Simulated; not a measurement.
Ideal-gas functions of `[OH][Al]([F])[Cl]` at 298.15 K and 1 bar, from a frequency run at PBE0-D4/def2-TZVP.

Molar mass 98.44 g/mol, point group Cs (symmetry number 1), electronic degeneracy 1, moments of inertia 75.831, 158.777, 234.608 u Å². Harmonic wavenumbers (cm⁻¹, unscaled): 182, 228, 263, 353, 498, 639, 826, 966, 3966.

Use S(trans) = R[1.5 ln M + 2.5 ln T − 1.1517]; rotational temperatures θ = 24.2544 K / I; S(rot) = R[ln(√π/σ · √(T³/θAθBθC)) + 1.5]; for each mode x = 1.438777 ν̃/T, S = R[x/(eˣ − 1) − ln(1 − e⁻ˣ)] and H = RT x/(eˣ − 1); 1 cm⁻¹ = 0.0119627 kJ/mol; R = 8.31446 J/(mol·K).

Task: By hand: the entropy, in J/(mol·K).

Result: Translation 166.1. Rotation: θ = 0.3198, 0.1528, 0.1034 K, giving 110.3. Vibration, mode by mode: 9.66, 7.93, 6.87, 4.82, 2.77, 1.62, 0.78, 0.45, 0.00, in all 34.9. Electronic 0.0. Sum 311.3 J/(mol·K).

Task: By hand: H − E and G − E in kJ/mol, counted from the electronic energy.

Result: Zero-point energy ½ × 7921 × 0.0119627 = 47.4; thermal vibration 6.3; translation, rotation and pV give 4 RT = 9.9. H − E = 63.6 kJ/mol, and G − E = 63.6 − 298.15 × 311.3/1000 = -29.2 kJ/mol.

Vibration gives 11 % of the entropy. The sum counts one conformer and one mirror image; others add a mixing term.

Wall times of runs on this molecule (5 atoms): PBE0-D4/def2-TZVP relaxation, 13 s; PBE0-D4/def2-TZVP vibrational analysis, 35 s. They ran on 2 threads of AMD EPYC 7R13. The hosts were shared, so the times are rough. The program was a development build.
